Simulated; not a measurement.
Consider the formal exchange of groups at the Sn–N bond: `[SiH3][NH][SnH2][SiH3]` + `C=CCCCl` → `[SiH3][SnH2][CH2]Cl` + `C=CCN[SiH3]`.

Calculated with an electronic-structure code (gas phase, PBE0-D4/def2-TZVP geometries, no zero-point term in ΔE). CCSD(T)/CBS adds triple-zeta CCSD(T) − MP2 to the extrapolated MP2 energy (def2 sets, frozen cores). Functionals use def2-TZVPP. B3LYP here is the variant with VWN-RPA as its local correlation; programs differ in this. def2 core potentials past Kr. For Sn outer-core shells are correlated without core-valence functions, which leaves a few kJ/mol of doubt a bond. One conformer a species, not always the lowest.

```json
{"level": "PBE-D4", "ΔE (kJ/mol)": "61.4"}
{"level": "B3LYP-D4", "ΔE (kJ/mol)": "66.2"}
{"level": "PBE", "ΔE (kJ/mol)": "59.7"}
{"level": "B3LYP", "ΔE (kJ/mol)": "63.4"}
{"level": "CCSD/def2-TZVPP", "ΔE (kJ/mol)": "70.8"}
{"level": "HF/def2-QZVPP", "ΔE (kJ/mol)": "74.5"}
{"level": "MP2/CBS(def2)", "ΔE (kJ/mol)": "74.6"}
{"level": "CCSD/CBS(def2)", "ΔE (kJ/mol)": "72.3"}
```

(1) What does CCSD(T)/CBS give? (Estimate.)

Largest T1 diagnostic among the species: 0.013.

## Answers

(1) The calculation gave: +72.2 kJ/mol. The listed levels differ from it by -10.8, -6.0, -12.5, -8.8, -1.4, 2.3, 2.4, 0.1 kJ/mol.

From PBE to PBE0 (25 % exact exchange), in def2-TZVPP and without D4, ΔE moves by +4.1 kJ/mol.

CCSD(T)/CBS has its own doubt, a few kJ/mol and more with outer-core shells, so smaller differences from it don't rank the levels.

Wall times of runs on species here (11 to 14 atoms): PBE-D4/def2-TZVPP single point (4 runs), 2.5 to 3.4 s each; B3LYP-D4/def2-TZVPP single point (4 runs), 4.8 to 7.5 s each; PBE0-D4/def2-TZVP relaxation (4 runs), 27 s to 4.9 min each; CCSD(T)/def2-TZVPP single point (4 runs), 3 to 5.4 min each. They ran on 4 threads of Arm Neoverse V1 or Arm Neoverse V2 (where recorded). Some hosts were shared with other jobs. The program was a development build.
